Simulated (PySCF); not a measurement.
NMR data simulated for an unnamed compound:

¹H NMR (400 MHz, computed): δ 3.17 (s, 3H), 1.85 (m, 1H), 1.60 (m, 3H), 1.56 (m, 1H), 1.32 (m, 1H).

¹³C{¹H} NMR (computed): δ 190.0 (C), 76.4 (C), 54.6 (CH3), 33.1 (CH), 26.4 (CH2), 13.8 (CH3).

[PySCF 2.14.0 with density-fitted response routines: GIAO PBE0/pcSseg-1 shieldings; structure optimised with PBE0-D3(BJ)/def2-SVP; gas phase; no relativistic terms; one conformer; equivalent nuclei averaged]

Chemical shifts δ = σref − σ; ¹H (σ = 31.27 ppm) and ¹³C (σ = 184.41 ppm) against TMS, all at this level.

**Question.** Which of these does the molecule contain: an OH group, a methoxy group, a three-membered ring, a non-aromatic C=C double bond, a tert-butyl group?

**Answer.** 
- An OH group: no.
- A methoxy group: yes (δC 54.6; δH 3.17 (s)).
- A three-membered ring: yes.
- A non-aromatic C=C double bond: no.
- A tert-butyl group: no.

The data belong to `CO[C@@]1(C(=O)Br)C[C@@H]1C`, C₆H₉BrO₂; they needn't prove each group on their own.

Carbon signals by region: 1 in the far downfield region (above 160 ppm), 2 at 50–100 ppm, 3 below 50 ppm. Above 160 ppm: 190.0, carbonyl carbon.

The calculation has no spin–orbit term, so carbons bonded to Br come out too deshielded (the heavy-atom effect is absent). Shifts are as computed. Against solution values, carbons near 30 ppm lie about +2 ppm off and those near 130 ppm about +5 ppm; carbons on Br a further +13 ppm. Of 1309 compounds with measured shifts, 239 miss one by over three times the rms of a fit or turn the order of signals round; such compounds aren't used in these exercises. No couplings were computed; multiplicities are counted from neighbouring protons, with m where these are inequivalent, close in shift, in a saturated or five-membered ring or joined by F or P, and br s for small geminal =CH2 splittings.

Run time: the PBE0/pcSseg-1 NMR shielding run behind this (18 atoms in its input) took 39 s (wall time) on one thread of Arm Neoverse V2, with a peak memory of 1 GiB. The host was shared with other jobs.
